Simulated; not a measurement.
Reactions of `ClC[SiH2][GeH3]`.

Gas-phase electronic energies from the program, PBE0-D4/def2-TZVP geometries. CCSD(T)/CBS is the MP2 limit (def2-TZVPP, def2-QZVPP) plus CCSD(T) − MP2 in def2-TZVPP, frozen cores. This one scheme is used for every species. DFT in def2-TZVPP. For Br, Ge, Se outer-core shells are correlated without core-valence functions, which leaves a few kJ/mol of doubt a bond. Scalar relativity is left out up to krypton. Each species was taken in one conformer, which may not be the lowest.

| reaction | r2SCAN-D4 (kJ/mol) | PBE0-D4 (kJ/mol) | ωB97M-V (kJ/mol) |
| --- | --- | --- | --- |
| `ClC[SiH2][GeH3]` + HCl → `ClCCl` + `[SiH3][GeH3]` | 60 | 61 | 63 |
| `ClC[SiH2][GeH3]` + `CCOC(=O)CC` → `CCOC(=O)CCCCl` + `[SiH3][GeH3]` | 18 | 17 | 18 |
| `ClC[SiH2][GeH3]` + NH₃ → `N[SiH2][GeH3]` + `CCl` | -48 | -44 | -47 |
| `ClC[SiH2][GeH3]` + H₂Se → `ClC[SiH2][SeH]` + GeH₄ | -49 | -46 | -50 |
| `ClC[SiH2][GeH3]` + `[NH2][AlH2]` → `[AlH2][NH][SiH2][GeH3]` + `CCl` | -58 | -55 | -56 |
| `ClC[SiH2][GeH3]` + HCl → `Cl[SiH2][GeH3]` + `CCl` | -103 | -100 | -100 |
| `ClC[SiH2][GeH3]` + `NBBr` → `N[BH][GeH3]` + `ClC[SiH2]Br` | 14 | 15 | 10 |

**Question.** Give the CCSD(T)/CBS values in the same order. (Estimate.)

**Answer.** Computed: 65, 17, -46, -50, -58, -99, 9 kJ/mol.

Largest T1 diagnostic: 0.013, for `CCOC(=O)CC`.

Wall-clock times of runs on species here (2 to 20 atoms): PBE0-D4/def2-TZVPP single point (18 runs), 0.2 to 8.5 s each on 2 to 4 threads, plus one NVIDIA H100 GPU for 2 of the runs; PBE0-D4/def2-TZVP vibrational analysis (13 runs), 1.5 s to 3.2 min each on 2 to 4 threads. They ran on various AMD EPYC, Arm Neoverse and Intel Xeon processors (where recorded). Some hosts and some GPUs were shared, and the program was a development build.
